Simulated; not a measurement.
Md III, 99 electrons, occupied as [Xe] 4f14 5d10 5f13 6s1 6p6 6f1 (not the ground configuration). Method: Dirac Kohn-Sham, exchange-only PBE, spin-unpolarised, spherical densities, point nucleus; open shells fill j = l - 1/2 first; computed with a radial shooting solver on a logarithmic mesh with Libxc functionals.

Normalised radial functions P(r) = r R(r) (large component), r in bohr:

r	5d5/2	6p3/2
0.001148	0.0000	0.0022
0.0019	0.0002	0.0054
0.003145	0.0006	0.0130
0.005205	0.0026	0.0298
0.008548	0.0097	0.0625
0.01415	0.0348	0.1167
0.02342	0.1113	0.1700
0.03877	0.2902	0.1360
0.06418	0.5258	-0.0774
0.1062	0.4061	-0.2335
0.1759	-0.4327	0.1313
0.2911	-0.6348	0.2412
0.4819	0.8329	-0.4442
0.7977	1.2557	0.0657
1.32	0.3867	0.9164
2.168	0.0301	0.5810
3.589	0.0003	0.1007
5.941	0.0000	0.0030
9.835	0.0000	0.0000
16.28	0.0000	0.0000

5d5/2: eigenvalue -157.98 eV, 2 radial nodes at r = 0.140, 0.374 bohr, <r> = 0.742 bohr, 90 % of the charge inside 1.08 bohr. 6p3/2: eigenvalue -43.541 eV, 4 radial nodes at r = 0.0554, 0.155, 0.350, 0.775 bohr, <r> = 1.61 bohr, 90 % of the charge inside 2.33 bohr.

Time and hardware: the run behind this took 0.32 s of wall time on one thread of Arm Neoverse N1. The host was shared with other jobs.
